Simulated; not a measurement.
Values are calculated unless marked as measured or tabulated.
Effect of the nuclear size on the seaborgium ion Sg4+, [Rn] 5f14 6d2. Level of theory: Dirac Kohn-Sham, PBE, spin-unpolarised, spherical densities, finite nucleus; open shells are shared between the two j in proportion to 2j + 1; Fermi nuclear charge, rms radius 5.97 fm (a radial shooting solver on a logarithmic mesh with Libxc functionals). The rms radius is varied about that value; shifts are against it.

rms radius (fm),total energy shift (eV),density at nucleus (e/bohr^3),1s1/2 shift (meV),2s1/2 shift (meV),6s1/2 shift (meV),6p1/2 shift (meV),7s1/2 (empty) shift (meV),6d5/2 shift (meV),7p1/2 (empty) shift (meV)
5.1253,-386,2.318e+07,-142000,-28100,-120,-13.1,-22.0,1.79,-2.63
5.4177,-253,2.218e+07,-93000,-18400,-78.9,-8.60,-14.4,1.17,-1.73
5.9666,0,2.052e+07,0.000,0.000,0.000,0.000,0.000,0.000,0.000
6.2351,126,1.981e+07,46200,9130,39.1,4.28,7.14,-0.583,0.860
7.2256,599,1.759e+07,220000,43400,186,20.5,34.0,-2.78,4.11

Slopes of the eigenvalues against <r^2> in GHz/fm^2, as finite differences over the two radii next to the reference (eigenvalue slopes, not the field-shift constants of lines): 1s1/2 3530000, 2s1/2 699000, 6s1/2 2990, 6p1/2 327, 7s1/2 (empty) 547, 6d5/2 -44.6, 7p1/2 (empty) 65.7.

Time and hardware: 5 timed runs behind this needed 0.24 s of wall time each, on one thread (processor not recorded).
